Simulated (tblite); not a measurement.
C₇H₁₀Cl (doublet state).
Structure used (GFN2-xTB), in Å, numbered top down from 1:
```
atom  x, y, z in Å
Cl1   -1.7802    1.1476    2.3888
C2    -1.7946    0.7027    0.6929
C3    -1.8389   -0.7396    0.3267
C4    -0.5572    0.0524    0.0871
C5    -0.0953    0.3982   -1.2346
C6     1.3830    0.3381   -1.3222
C7     1.7778   -0.4941   -0.0953
C8     0.6839   -0.1932    0.9334
H9    -2.3479    1.4220    0.1051
H10   -1.8235   -1.4626    1.1273
H11   -2.4366   -1.0263   -0.5258
H12   -0.7369    0.7061   -2.0373
H13    1.8216    1.3443   -1.2557
H14    1.7334   -0.0974   -2.2613
H15    1.7567   -1.5538   -0.3543
H16    2.7716   -0.2495    0.2751
H17    0.5507   -1.0038    1.6477
H18    0.9237    0.7151    1.4908
```

All values are computed: GFN2-xTB (tblite) harmonic vibrations without scaling, gas phase. This tight-binding method is rough: wavenumbers can miss measured ones by several per cent, in bad cases by 10 to 20. One conformer, not necessarily the lowest. Open shells enter through the occupations alone, without spin polarisation, and single modes of such species can be off by tens of per cent.

Harmonic wavenumbers (cm⁻¹): 87.0, 132.6, 161.8, 223.0, 323.2, 373.9, 403.5, 449.8, 529.5, 603.4, 677.0, 786.8, 819.4, 856.3, 889.9, 908.9, 924.0, 976.2, 1010.8, 1028.6, 1043.1, 1051.3, 1081.3, 1093.8, 1121.6, 1165.4, 1191.3, 1205.6, 1240.7, 1278.7, 1290.5, 1310.6, 1316.3, 1363.9, 1427.9, 1462.7, 1477.7, 1493.1, 2848.7, 2952.6, 2968.8, 2988.6, 3011.5, 3015.6, 3044.0, 3079.7, 3104.0, 3149.0.

A = 3634, B = 1091, C = 986.9 MHz; mass 129.047 u (most abundant isotopes); point group C1, symmetry number 1; spin multiplicity 2.

Q: Zero-point energy?

A: Half the sum of the wavenumbers: 32472 cm⁻¹ = 92.84 kcal/mol.

Q: What is S at 400 K and 1 bar for an ideal gas of classical rigid rotors and harmonic oscillators?

A: Translation 41.96, rotation 29.67, vibration 27.19, spin (R ln 2) 1.38: S = 100.2 cal/(mol K).

Q: And Cp and H(400 K) − H(0)?

A: Cp = 42.86 cal/(mol K), of which vibrations give 34.91 (their classical limit is 48 R = 95.4); H(400 K) − H(0) = 9.43 kcal/mol without the zero-point energy, 6.25 from vibrations.

Q: Blend soft modes into free rotors: weight 1/[1 + (100 cm⁻¹/ν̃)⁴] for the oscillator and the rest for a rotor with moment μB/(μ + B), μ = h/(8π²ν), B = 10⁻⁴⁴ kg m². What vibrational entropy results?

A: 26.34 cal/(mol K) in place of 27.19, which changes −T·S at 400 K by +0.34 kcal/mol.

Q: How do the functions run with temperature in this model?

A: 
```tsv
T (K)	S (cal/(mol K))	Cp (cal/(mol K))	H − H(0) (kcal/mol)	G − H(0) (kcal/mol)	ln q(vib)
100	65.9	14.5	1.06	-5.54	0.66
200	78.4	22.6	2.90	-12.78	2.18
300	89.4	32.6	5.65	-21.17	3.92
500	110.8	51.7	14.17	-41.20	7.84
800	139.3	69.6	32.63	-78.85	14.08
1000	155.7	77.1	47.35	-108.39	18.13
```

q(vib) and H(0) count from the zero-point level.

Q: What must be added to the electronic energy to get the Gibbs energy at 400 K and 1 bar?

A: ZPE + [H(400 K) − H(0)] − T·S = 92.84 + 9.43 − 40.08 = 62.19 kcal/mol.

Hindered rotation and anharmonicity are outside this model. Other conformers, if any are populated, would add a mixing term that is left out. The structure is chiral; the term R ln 2 for an equal mix with its mirror image is left out.

Run time: the GFN2-xTB harmonic vibrations run behind this (18 atoms in its input) took 0.66 s (wall time) on one thread of Arm Neoverse V1. The host was shared with other jobs, which can slow a run.
